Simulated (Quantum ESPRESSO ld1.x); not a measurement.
Task: The mean radii <r> (bohr) of the occupied orbitals of an atom or ion are listed with their occupations. Calculated with ld1.x of Quantum ESPRESSO 7.5: scalar-relativistic Kohn-Sham, PW91, spin-unpolarised, spherical densities, point nucleus.

orbital  occ.      <r>
1s          2  0.01363
2s          2  0.05724
2p          6  0.05337
3s          2   0.1476
3p          6   0.1518
3d         10   0.1380
4s          2   0.3175
4p          6   0.3408
4d         10   0.3508
4f         14   0.3407
5s          2   0.6122

Name the element and its charge.

Result: Z = 92, uranium, charge +30: U30+ in [Kr] 4d10 4f14 5s2. The 1s radius gives Z: for a bare nucleus <r> = (2 gamma + 1)/(2Z) with gamma = sqrt(1 - (Z/c)^2), 0.01349 bohr for Z = 92, and screening makes it slightly larger (0.01363 here). The occupations add up to 62, and the charge is Z minus that.

Time and hardware: the run behind this took 0.81 s on one thread (processor not recorded).
